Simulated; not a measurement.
The numbers below are computed, except where a source is named.
All-electron atom: Hs in [Rn] 5f14 6d6 7s2. Code: a radial shooting solver on a logarithmic mesh with Libxc functionals. Model: Dirac Kohn-Sham, exchange-only B88, spin-unpolarised, spherical densities, point nucleus; open shells fill j = l - 1/2 first.

X-ray form factor f0, the Fourier transform of the density (f0(0) = 108):

sin(theta)/lambda (1/angstrom)  f0 (electrons)
0.05                                   106.507
0.1                                    102.669
0.15                                    97.714
0.2                                     92.518
0.25                                    87.462
0.3                                     82.659
0.4                                     73.903
0.5                                     66.322
0.6                                     59.888
0.8                                     49.934
1                                       42.803
1.25                                    36.318
1.5                                     31.317
2                                       23.484

Time and hardware: the calculation behind this took 0.19 s of wall time on one thread (processor not recorded).
